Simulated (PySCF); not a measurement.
F3Sn (SMILES [F][Sn+]([F])[F]), charge +1, singlet, geometry from GFN2-xTB (such geometries of metal compounds can be far from the true shape) (core potentials on Sn); M06L/def2-SVP (PySCF).

A correct input:

The PySCF input:
```python
from pyscf import gto, scf, dft

mol = gto.Mole()
mol.atom = '''
    Sn    0.000000   -0.000000    0.000000
    F    -1.725569   -1.090080    0.066814
    F    -0.010204    1.880154   -0.797021
    F     1.735773   -0.790074    0.730207
'''
mol.basis = 'def2-svp'
mol.ecp = {'Sn': 'def2-svp'}
mol.charge = 1
mol.spin = 0
mol.verbose = 4
mol.build()

mf = dft.RKS(mol)
mf.xc = 'm06l'
mf.kernel()
```

It converges to -513.36938 Eh.

Edit:
```diff
 mf.xc = 'm06l'
+mf.max_cycles = 200
+mf.conv_tol = 1e-2
 mf.kernel()
```

Task: Predict the outcome of the edited job.

Result: mf.max_cycles is no attribute (max_cycle is), and conv_tol is loose. The run ends without an error, but with the wrong result: -513.36481 Eh against -513.36938 Eh for the correct input (2.87 kcal/mol).

Edit:
```diff
 mol.atom = '''
-    Sn    0.000000   -0.000000    0.000000
-    F    -1.725569   -1.090080    0.066814
-    F    -0.010204    1.880154   -0.797021
-    F     1.735773   -0.790074    0.730207
+Sn    0.00000000   -0.00000000    0.00000000
+F    -1.72556878   -1.09008013    0.06681380
+F    -0.01020398    1.88015434
+F     1.73577276   -0.79007422    0.73020684
 '''
```

Task: What does the program do after this edit?

Result: The z coordinate of atom 3 was lost. The program stops before any SCF cycle: `ValueError: Coordinates error in F    -0.01020398    1.88015434`.

Edit:
```diff
 mol.spin = 0
+mol.max_memory = 4
 mol.build()
```

Task: What happens when this is run?

Result: max_memory was typed in GB, but PySCF reads MB. The program accepts it and gives the same energy as the correct input, -513.36938 Eh, so here the slip does no harm.

Edit:
```diff
 mol.ecp = {'Sn': 'def2-svp'}
-mol.charge = 1
 mol.spin = 0
```

Task: What does the program do after this edit?

Result: The charge was left out. The program stops before any SCF cycle: `RuntimeError: Electron number 49 and spin 0 are not consistent`.
